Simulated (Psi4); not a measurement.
CH7Si2, charge +1, singlet, at a GFN2-xTB geometry (a state made from the parent by changing its charge); MP2/STO-3G in Psi4.

Here is a job for Psi4.
```
memory 2 GB

molecule {
1 1
Si    1.62280007    0.32618067   -0.17623239
C     0.09040904   -0.65242915   -0.48398926
Si   -1.58603778   -0.01079741    0.38995430
H     2.51182402    0.05970320    0.94661269
H     2.00416292    1.46640307   -0.99879399
H    -0.13260622   -0.69193655   -1.55384696
H     0.22063429   -1.68534582   -0.14905943
H    -2.60247708   -0.97497741   -0.00818832
H    -1.78291980    1.33434507   -0.14118041
H    -1.27574459   -0.00898211    1.81628538
}

set {
  basis sto-3g
  freeze_core true
  mp2_type conv
  scf_type pk
  puream true
  d_convergence 1e-8
}

energy('mp2')
print_variables()
```

Output, abridged:

```
   => Loading Basis Set <=

    Name: STO-3G
    Role: ORBITAL
    Keyword: BASIS

         ---------------------------------------------------------
                                   SCF
               by Justin Turney, Rob Parrish, Andy Simmonett
                          and Daniel G. A. Smith
                              RHF Reference
         ---------------------------------------------------------

  ==> Geometry <==

    Molecular point group: c1
    Full point group: C1

    Geometry (in Angstrom), charge = 1, multiplicity = 1:

       Center              X                  Y                   Z               Mass
    ------------   -----------------  -----------------  -----------------  -----------------
         SI           1.608828265932     0.319653484339    -0.177332931039    27.976926534650
         C            0.076437235932    -0.658956335661    -0.485089801039    12.000000000000
         SI          -1.600009584068    -0.017324595661     0.388853758961    27.976926534650
         H            2.497852215932     0.053176014339     0.945512148961     1.007825032230
         H            1.990191115932     1.459875884339    -0.999894531039     1.007825032230
         H           -0.146578024068    -0.698463735661    -1.554947501039     1.007825032230
         H            0.206662485932    -1.691873005661    -0.150159971039     1.007825032230
         H           -2.616448884068    -0.981504595661    -0.009288861039     1.007825032230
         H           -1.796891604068     1.327817884339    -0.142280951039     1.007825032230
         H           -1.289716394068    -0.015509295661     1.815184838961     1.007825032230

  Running in c1 symmetry.

  Rotational constants: A =      0.66523  B =      0.09340  C =      0.08839 [cm^-1]
  Rotational constants: A =  19943.20497  B =   2799.99166  C =   2649.87538 [MHz]
  Nuclear repulsion =  139.766373027847720

  Charge       = 1
  Multiplicity = 1
  Electrons    = 40
  Nalpha       = 20
  Nbeta        = 20

  ==> Algorithm <==

  SCF Algorithm Type is PK.
  DIIS enabled.
  MOM disabled.
  Fractional occupation disabled.
  Guess Type is SAD.
  Energy threshold   = 1.00e-08
  Density threshold  = 1.00e-08
  Integral threshold = 1.00e-12

  ==> Primary Basis <==

  Basis Set: STO-3G
    Blend: STO-3G
    Number of shells: 20
    Number of basis functions: 30
    Number of Cartesian functions: 30
    Spherical Harmonics?: true
    Max angular momentum: 1

  ==> Integral Setup <==

[...]
  @RHF Final Energy:  -612.48983847156035
    Total Energy =                       -612.4898384715604607
  DIE_IF_NOT_CONVERGED          => (empty)
[...]
  WRITER_FILE_LABEL             => (empty)
  ZORA_BASIS_TOLERANCE          => (empty)
  ZORA_NR_DEBUG                 => (empty)
  ZORA_PRUNING_SCHEME           => (empty)
  ZORA_RADIAL_POINTS            => (empty)
  ZORA_SPHERICAL_POINTS         => (empty)

 ==============================================================================
 ==============================================================================
 ==============================================================================

                             MP2
                    Program Written by Ugur Bozkaya,
              Additional Contributions by J. P. Misiewicz

 ==============================================================================
 ==============================================================================
 ==============================================================================

	MO spaces per irreps...

	IRREP   FC    OCC   VIR  FV
	==============================
	   A    11     9    10    0
	==============================

	Cost of iabc is      0 MB
	Cost of abcd is      0 MB
	Switching to the incore algorithm for iabc..
	Switching to the incore algorithm for abcd..

	Computing MP2 energy using SCF MOs (Canonical MP2)...
	==============================================================================
	Nuclear Repulsion Energy (a.u.)    :   139.76637302784772
	SCF Energy (a.u.)                  :  -612.48983847156035
	REF Energy (a.u.)                  :  -612.48983847156035
	Alpha-Alpha Contribution (a.u.)    :    -0.00634261328506
	Alpha-Beta Contribution (a.u.)     :    -0.12139349915486
	Beta-Beta Contribution (a.u.)      :    -0.00634261328506
	Scaled_SS Correlation Energy (a.u.):    -0.00422840885670
	Scaled_OS Correlation Energy (a.u.):    -0.14567219898583
	SCS-MP2 Total Energy (a.u.)        :  -612.63973907940294
	SOS-MP2 Total Energy (a.u.)        :  -612.63551067054618
	SCSN-MP2 Total Energy (a.u.)       :  -612.51216447032368
	SCS-MP2-VDW Total Energy (a.u.)    :  -612.65156476376376
	SOS-PI-MP2 Total Energy (a.u.)     :  -612.65978937037710
	MP2 Correlation Energy (a.u.)      :    -0.13407872572498
	MP2 Total Energy (a.u.)            :  -612.62391719728532
	==============================================================================

  Variable Map:
  ----------------------------------------------------------------------------
[...]
  Array Variable Map:
  ----------------------------------------------------------------------------
[...]
[...]
```
